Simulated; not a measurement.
A further run on Ta(NEt)(OSiH3)3 (C₂H₁₄NO₃Si₃Ta).

```yaml
crystal:
  periodic: [false, false, false]
  atoms:
    - {symbol: Ta, position_ang: [-0.200797, -0.292356, -0.889019]}
    - {symbol: N, position_ang: [-0.180846, -0.103136, 0.882268]}
    - {symbol: C, position_ang: [-0.113604, 0.101524, 2.292490]}
    - {symbol: C, position_ang: [0.896405, 1.181104, 2.675849]}
    - {symbol: H, position_ang: [-1.114670, 0.379551, 2.676993]}
    - {symbol: H, position_ang: [0.152076, -0.848888, 2.795762]}
    - {symbol: H, position_ang: [0.929556, 1.319256, 3.768442]}
    - {symbol: H, position_ang: [1.906574, 0.907804, 2.331671]}
    - {symbol: H, position_ang: [0.628682, 2.143732, 2.212567]}
    - {symbol: O, position_ang: [1.317889, 0.658708, -1.592407]}
    - {symbol: Si, position_ang: [2.699255, 1.576587, -1.397532]}
    - {symbol: H, position_ang: [3.139314, 2.076555, -2.731199]}
    - {symbol: H, position_ang: [3.782009, 0.740588, -0.800102]}
    - {symbol: H, position_ang: [2.421078, 2.737661, -0.501342]}
    - {symbol: O, position_ang: [-1.844894, 0.465652, -1.545683]}
    - {symbol: Si, position_ang: [-3.298442, 1.269588, -1.386286]}
    - {symbol: H, position_ang: [-4.237053, 0.790338, -2.442087]}
    - {symbol: H, position_ang: [-3.076709, 2.737010, -1.549116]}
    - {symbol: H, position_ang: [-3.889663, 1.003699, -0.040726]}
    - {symbol: O, position_ang: [-0.086342, -2.172856, -1.287400]}
    - {symbol: Si, position_ang: [0.018782, -3.801207, -0.941694]}
    - {symbol: H, position_ang: [1.219883, -4.369203, -1.619193]}
    - {symbol: H, position_ang: [-1.204621, -4.490967, -1.444183]}
    - {symbol: H, position_ang: [0.136158, -4.010752, 0.531927]}
basis:
  gaussian: {orbitals: def2-mTZVP}
hamiltonian: {xc: {name: CAM-B3LYP}, dispersion: d3bj}
scf: {omitted_lower_state_checks: [starts]}
```

```sh
$ dft run in.yaml --threads 2 --pin off --events-out ev --progress --plain --max-ram 22528MiB --backend cuda --devices 0, --max-vram 18GiB
```

It prints (some lines left out):

```
Functional definition: CAM-B3LYP
2611 factors; their error is unknown
851 factors; integrals over basis functions are off by at most 1.0e-5 eV
mean field evaluation 1: about -35099.9294 eV, gradient 1.2e2 eV
mean field evaluation 2: about -35030.0557 eV, gradient 2.2e2 eV
mean field evaluation 4: about -35124.0441 eV, gradient 2.1e1 eV
mean field evaluation 8: about -35124.8813 eV, gradient 2.3e-1 eV
mean field evaluation 16: about -35125.0060 eV, gradient 2.0e-4 eV
mean field -35125.00604133 eV, -1290.8201634346 hartree, gradient 5.8e-5 eV, S^2 0.000000; 0 other end points of the search recorded, 0 dependent functions left out
reference -35125.00627478 eV, -1290.8201720139 hartree; 56, 56 occupied and 217, 217 virtual orbitals, 2611 factors
Total energy: -35125.60723187 eV, -1290.8422567795 hartree
Checks for a lower state left out: starts
```

It took 4.7 s on 2 threads of AMD EPYC 7R13 on a shared host and a share (18 GiB) of an NVIDIA H100 80GB HBM3, peak host memory 0.93 GiB.

In the def2 sets Ta takes a core potential; there is no spin–orbit coupling.
